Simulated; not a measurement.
# Relative stability

The two ends of one reaction step of C3H10Si, singlet (PBE0-D4/def2-TZVP).

A:

Si1  (1.190, 1.709, 1.026)
C2  (-0.492, -1.471, 0.704)
C3  (-1.096, -0.810, -0.274)
C4  (-0.566, -0.651, -1.656)
H5  (-0.106, 2.131, 0.439)
H6  (0.963, 1.023, 2.321)
H7  (1.899, 0.806, 0.085)
H8  (2.029, 2.916, 1.259)
H9  (-0.931, -1.550, 1.691)
H10  (0.465, -1.959, 0.549)
H11  (-2.054, -0.335, -0.070)
H12  (0.397, -1.152, -1.775)
H13  (-0.435, 0.407, -1.905)
H14  (-1.263, -1.063, -2.393)
(Å)

B:

Si1  (1.321, 0.783, 1.017)
C2  (-0.024, -0.524, 0.890)
C3  (-1.095, -0.267, -0.170)
C4  (-0.555, -0.255, -1.590)
H5  (-1.591, 0.688, 0.039)
H6  (0.709, 2.138, 1.123)
H7  (2.229, 0.782, -0.162)
H8  (2.149, 0.543, 2.230)
H9  (-0.489, -0.596, 1.880)
H10  (0.457, -1.493, 0.713)
H11  (-1.872, -1.034, -0.087)
H12  (0.170, 0.549, -1.741)
H13  (-1.358, -0.116, -2.317)
H14  (-0.051, -1.197, -1.826)
(Å)

Program: an electronic-structure code. Basis: def2-TZVPP. Cores are frozen in the correlated methods. B3LYP uses VWN-RPA correlation.

Q: Which structure is lower at CCSD(T), and by how much? (An estimate is asked for; the value comes from the calculation.)

A: The calculation gives: B, by 27.00 kcal/mol (electronic energy, against the other). By their contacts, A is a complex of C₃H₆ (C=CC) + SiH₄ and B is C₃H₁₀Si (CCC[SiH3]).

All methods give the same order:

```json
{"method": "SPW92", "E(B) − E(A) (kcal/mol)": "-34.62"}
{"method": "PBE-D4", "E(B) − E(A) (kcal/mol)": "-28.22"}
{"method": "BLYP-D4", "E(B) − E(A) (kcal/mol)": "-22.56"}
{"method": "r2SCAN-D4", "E(B) − E(A) (kcal/mol)": "-28.76"}
{"method": "B97M-V", "E(B) − E(A) (kcal/mol)": "-27.40"}
{"method": "PBE0-D4", "E(B) − E(A) (kcal/mol)": "-30.81"}
{"method": "B3LYP-D4", "E(B) − E(A) (kcal/mol)": "-25.10"}
{"method": "r2SCAN0-D4", "E(B) − E(A) (kcal/mol)": "-30.71"}
{"method": "BHLYP-D4", "E(B) − E(A) (kcal/mol)": "-27.34"}
{"method": "CAM-B3LYP-D4", "E(B) − E(A) (kcal/mol)": "-27.11"}
{"method": "wB97X-V", "E(B) − E(A) (kcal/mol)": "-29.69"}
{"method": "wB97M-V", "E(B) − E(A) (kcal/mol)": "-28.18"}
{"method": "B2PLYP", "E(B) − E(A) (kcal/mol)": "-25.86"}
{"method": "PBE-QIDH", "E(B) − E(A) (kcal/mol)": "-32.07"}
{"method": "RPA on PBE", "E(B) − E(A) (kcal/mol)": "-25.84"}
{"method": "HF", "E(B) − E(A) (kcal/mol)": "-22.67"}
{"method": "MP2", "E(B) − E(A) (kcal/mol)": "-29.42"}
{"method": "CCSD", "E(B) − E(A) (kcal/mol)": "-27.15"}
{"method": "CCSD(T)", "E(B) − E(A) (kcal/mol)": "-27.00"}
```

T1 diagnostic: at most 0.011.

For scale, one of the runs: CCSD(T)/def2-TZVPP, 275 basis functions, launched by `dft run in.yaml --threads 4 --pin off --events-out ev --progress --plain --max-ram 9574MiB`. Hardware: 4 CPU threads of an Intel Xeon Platinum 8259CL, shared host. Wall time 100 s; peak host memory 7.5 GiB.
